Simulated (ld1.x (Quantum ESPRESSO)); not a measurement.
Values are calculated unless marked as measured or tabulated.
# Pseudopotentials across the periodic table

Generated with ld1.x 7.5 (TM, RRKJ, ultrasoft, PAW), atompaw 4.2 or ONCVPSP 4.0.1. The cutoff is in Ry: for ld1.x and atompaw files where the sum of valence levels is converged to 10 mRy in a Bessel basis, for ONCV files where the hardest occupied wave has 1 mHa per electron of residual kinetic energy. The error is the largest all-electron minus pseudo excitation energy over each file’s own test configurations (ionisations up to +4, promotions, holes and added fractions of an electron), all of which were solved. The labels leave out finer settings (local radius, basis sizes, second energies), which also bear on the numbers. Spin-polarised tests are not counted. The rows are a selection from randomly drawn settings: files with unsolved tests, undetermined cutoffs or missed reference levels are left out.

A true bound ghost makes a file unfit for plane-wave use even where its test errors are small: the radial tests pick states by their node count and pass the ghost by.

| element | potential | cutoff (Ry) | largest error (meV) | bound ghosts |
| --- | --- | --- | --- | --- |
| N | RRKJ, PW91, non-relativistic, rc 1.10/1.85 (sp), local p, core correction no, reference 2s2 2p2 | 70 | +751 | none |
| Al | PAW, LDA (PZ), non-relativistic, rc 2.10/2.60/2.35 (spd), local smoothed, core correction yes, reference 3s1.75 3p1.25 | 6 | -22 | none |
| Ca | TM, PBE, non-relativistic, rc 1.20/1.45/2.75 (spd), local smoothed, core correction yes, reference 3s2 3p6 3d0 4s0 4p0 | 80 | -86 | none |
| Tc | TM, LDA (PZ), fully relativistic, rc 2.10/3.35/1.55 (spd), local s, core correction no, reference 4d5 5s2 5p0 | 50 | -320 | none |
| Re | TM semilocal, PBE, scalar-relativistic, rc 2.70/2.75/2.10 (spd), local p, core correction yes, reference 5d5 6s1.5 6p0.5 | 35 | -439 | none |
| Po | RRKJ, PBE, scalar-relativistic, rc 1.60/1.95/1.00 (spd), local s, core correction no, reference 5d10 6s2 6p4 | 180 | -7.0 | none |

(1) Fill in the row for Si: TM, PBE, non-relativistic, rc 1.95/1.45/1.75 (spd), local s, core correction no, reference 3s2 3p2.

(2) Fill in the row for Eu: RRKJ, LDA (PZ), scalar-relativistic, rc 2.50/2.35/2.35/0.95 (spdf), local s, core correction no, reference 4f6 5p6 5d0 6s0 6p0.

(3) Fill in the row for Zr: TM, PBEsol, fully relativistic, rc 2.50/1.45/2.30 (spd), local d, core correction no, reference 4p6 4d2 5s0 5p0.

Answers

(1) cutoff 40 Ry, largest error +66 meV, bound ghosts: none.

(2) cutoff 230 Ry, largest error -1257 meV, bound ghosts: none.

(3) cutoff 50 Ry, largest error -48 meV, bound ghosts: s.

Time and hardware: 9 timed runs behind this needed 1.1 to 6.2 s of wall time each (median 2.6 s), on one thread (processor not recorded).
